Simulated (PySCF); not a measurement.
The aim was a calculation of imidazole (C3H4N2), singlet, at a GFN2-xTB geometry with CCSD/STO-3G (PySCF).

PySCF was given this input:
```python
from pyscf import gto, scf, cc

mol = gto.Mole()
mol.atom = '''
    C    -0.87926852   -0.76339748    0.04858548
    C    -0.96202246    0.56432664   -0.25421761
    N     0.31805837    1.03809943   -0.18491635
    C     1.10334047   -0.01349464    0.15238088
    N     0.41157672   -1.10582153    0.29859860
    H    -1.66205207   -1.49245763    0.10269600
    H    -1.79241603    1.19152933   -0.50441862
    H     0.61008633    1.98662468   -0.35368542
    H     2.16463922    0.06375122    0.27913983
'''
mol.basis = 'sto-3g'
mol.verbose = 5
mol.build()

mf = scf.RHF(mol)
mf.kernel()

mycc = cc.CCSD(mf, frozen=10)
mycc.kernel()
print('E(CCSD) = %.10f' % mycc.e_tot)
```

The log (banner, timings and long lists left out):

```
PySCF version 2.14.0

[INPUT] verbose = 5
[INPUT] max_memory = 4000
[INPUT] num. atoms = 9
[INPUT] num. electrons = 36
[INPUT] charge = 0
[INPUT] spin (= nelec alpha-beta = 2S) = 0
[INPUT] symmetry False subgroup None
[INPUT] Mole.unit = angstrom
[INPUT] Symbol           X                Y                Z      unit          X                Y                Z       unit  Magmom
[...]
[INPUT] ---------------- BASIS SET ----------------
[INPUT] l, kappa, [nprim/nctr], expnt,             c_1 c_2 ...
[INPUT] N
[...]
                                18.052312         0.53532814
                                4.8856602         0.44463454
[...]
                                0.8784966         0.39951283
                                0.2857144         0.70011547
[...]
                                0.8784966         0.60768372
                                0.2857144         0.39195739
[INPUT] C
[...]
                                13.045096         0.53532814
                                3.5305122         0.44463454
[...]
                                0.6834831         0.39951283
                                0.2222899         0.70011547
[...]
                                0.6834831         0.60768372
                                0.2222899         0.39195739
[INPUT] H
[...]
                                0.62391373        0.53532814
                                0.1688554         0.44463454

nuclear repulsion = 164.570611068383
number of shells = 19
number of NR pGTOs = 87
number of NR cGTOs = 29
basis = sto-3g
ecp = {}

******** <class 'pyscf.scf.hf.RHF'> ********
method = RHF
initial guess = minao
damping factor = 0
level_shift factor = 0
DIIS = <class 'pyscf.scf.diis.CDIIS'>
diis_start_cycle = 1
diis_space = 8
diis_damp = 0
SCF conv_tol = 1e-09
SCF conv_tol_grad = None
SCF max_cycles = 50
direct_scf = True
direct_scf_tol = 1e-13
Set gradient conv threshold to 3.16228e-05
Initial guess from minao.
E1 = -626.6552291554559  E2 = 238.25078199341831  Ecoul = 269.37320137483465  Exc = -31.122419381416336
init E= -223.833836093655
cond(S) = 14.046731728405815
[...]
  mo_energy =
[-15.51009366 -15.47593752 -11.08779872 -11.08364124 -11.08271827
  -1.83089012  -1.36362486  -1.20526765  -0.8318917   -0.77425083
  -0.69401294  -0.48219954  -0.4456291   -0.4451771   -0.40631036
  -0.26953429  -0.25759033  -0.12650978   0.20696623   0.2480048
   0.4636772    0.51946676   0.52742893   0.5591703    0.6374216
[...]
   0.56442028   0.63517617   0.65738996   0.69434654   0.74733476
   0.78633519   0.96987756   1.00603707   1.08829209]
E1 = -627.886141059972  E2 = 241.33264289493968  Ecoul = 271.64062545491237  Exc = -30.307982559972686
cycle= 10 E= -221.982887096649  delta_E= -9.77e-10  |g|= 4.63e-06  |ddm|= 0.000115
[...]
  mo_energy =
[-15.43441385 -15.30413504 -11.09087561 -11.06014131 -11.02794926
  -1.29279615  -1.11298528  -0.95183264  -0.7739621   -0.74199616
  -0.71190067  -0.55840029  -0.5510097   -0.54755215  -0.50792164
  -0.34398046  -0.33097734  -0.26759797   0.30626915   0.39038081
   0.56442012   0.63517564   0.65739024   0.694347     0.74733484
   0.78633557   0.96987829   1.00603689   1.08829276]
E1 = -627.8861400041014  E2 = 241.3326418390568  Ecoul = 271.6406242089416  Exc = -30.30798236988477
Extra cycle  E= -221.982887096662  delta_E= -1.23e-11  |g|= 1.79e-06  |ddm|= 8.95e-06
converged SCF energy = -221.982887096662

******** <class 'pyscf.cc.ccsd.CCSD'> ********
CC2 = 0
CCSD nocc = 8, nmo = 19
frozen orbitals 10
max_cycle = 50
direct = 0
conv_tol = 1e-07
conv_tol_normt = 1e-05
diis_space = 6
diis_start_cycle = 0
diis_start_energy_diff = 1e+09
Init t2, MP2 energy = -222.140339182712  E_corr(MP2) -0.157452086050208
Init E_corr(CCSD) = -0.157452086051873
cycle = 1  E_corr(CCSD) = -0.176815458065055  dE = -0.019363372  norm(t1,t2) = 0.0524619
cycle = 2  E_corr(CCSD) = -0.183546631026282  dE = -0.00673117296  norm(t1,t2) = 0.0200629
cycle = 3  E_corr(CCSD) = -0.187011961474282  dE = -0.00346533045  norm(t1,t2) = 0.0091829
cycle = 4  E_corr(CCSD) = -0.187270283327918  dE = -0.000258321854  norm(t1,t2) = 0.00195512
cycle = 5  E_corr(CCSD) = -0.187209813929283  dE = 6.04693986e-05  norm(t1,t2) = 0.000878361
cycle = 6  E_corr(CCSD) = -0.187206474065837  dE = 3.33986345e-06  norm(t1,t2) = 0.000232929
cycle = 7  E_corr(CCSD) = -0.187213384807014  dE = -6.91074118e-06  norm(t1,t2) = 8.24525e-05
cycle = 8  E_corr(CCSD) = -0.187213175331296  dE = 2.09475718e-07  norm(t1,t2) = 2.36477e-05
cycle = 9  E_corr(CCSD) = -0.187213163134546  dE = 1.21967492e-08  norm(t1,t2) = 1.06417e-05
cycle = 10  E_corr(CCSD) = -0.187213012559026  dE = 1.5057552e-07  norm(t1,t2) = 3.19059e-06
cycle = 11  E_corr(CCSD) = -0.187212912509374  dE = 1.00049653e-07  norm(t1,t2) = 1.20209e-06
cycle = 12  E_corr(CCSD) = -0.187212862988756  dE = 4.95206173e-08  norm(t1,t2) = 4.38837e-07
CCSD converged
E(CCSD) = -222.1700999596503  E_corr = -0.1872128629887564
E(CCSD) = -222.1700999597
```

Question: Diagnose this run.

Answer: frozen was given the number of core electrons (10), but it counts orbitals, so valence orbitals were frozen along with the 1s cores (the log shows nocc = 8). The run ends without an error, but with the wrong result: -222.17010 Eh against -222.31494 Eh for the correct input (90.9 kcal/mol). Mend: give the number of core orbitals, or none as in the mended run.
```diff
-mycc = cc.CCSD(mf, frozen=10)
+mycc = cc.CCSD(mf)
 mycc.kernel()
```
